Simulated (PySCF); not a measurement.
Compound: C₈H₁₅P.
Structure used (GFN2-xTB), in Å, numbered top down from 1:
```
atom  x, y, z in Å
C1    -3.856    0.918    0.309
C2    -2.977   -0.095   -0.414
C3    -1.496    0.202   -0.212
P4    -0.435   -1.006   -1.164
C5     1.162   -0.621   -0.393
C6     1.908   -1.423    0.360
C7     3.228   -0.806    0.712
C8     3.047    0.667    0.309
C9     1.885    0.667   -0.695
H10   -4.908    0.692    0.152
H11   -3.657    0.902    1.379
H12   -3.662    1.923   -0.060
H13   -3.204   -0.080   -1.483
H14   -3.199   -1.101   -0.046
H15   -1.269    1.205   -0.588
H16   -1.234    0.167    0.849
H17   -0.703   -2.104   -0.336
H18    1.645   -2.419    0.674
H19    4.022   -1.283    0.130
H20    3.475   -0.922    1.768
H21    3.955    1.095   -0.112
H22    2.771    1.254    1.186
H23    1.244    1.543   -0.589
H24    2.245    0.645   -1.728
```

NICS = −σ at a ghost point: NICS(0) at the centroid of the ring atoms, NICS(1) 1 Å to either side along the normal of their mean plane, zz for the tensor component along that normal. Level: GIAO PBE0/pcSseg-1 (PySCF, non-relativistic, gas phase) on the GFN2-xTB geometry, one conformer.

Ring bond lengths (Å), with Mayer bond orders in brackets: C5–C6 1.329 (1.84), C6–C7 1.499 (1.03), C7–C8 1.537 (1.03), C8–C9 1.536 (1.03), C9–C5 1.508 (1.00).

Q: Give the NICS values of each ring in ppm.

A: 
```json
{"ring": "C5–C6–C7–C8–C9", "type": "5-membered carbocycle; formal bonds 1 double, 4 single", "NICS(0)": "-2.5", "NICS(1), two faces": "-2.7 / -3.9", "NICS(1)zz, two faces": "-2.5 / -3.5", "rms pucker (Å)": "0.10", "centre to ring atoms, mean (Å)": "1.25"}
```

Q: What can be read from them?

A: 
- C5–C6–C7–C8–C9: mean NICS(1)zz -3.0 ppm, near zero. C7, C8, C9 have four or more neighbours; no verdict on aromaticity is drawn.

Q: List the ring angles and the Hirshfeld charges of the ring atoms.

A: 
- C5–C6–C7–C8–C9: C5 111.1° (-0.054 e), C6 112.2° (-0.056 e), C7 103.3° (-0.072 e), C8 105.1° (-0.065 e), C9 103.4° (-0.074 e); sum 535.1° against 540° for a flat convex ring.

Time and hardware: the PBE0/pcSseg-1 NMR shielding run behind this (24 atoms in its input) took 51 s of wall time on one thread (processor not recorded).
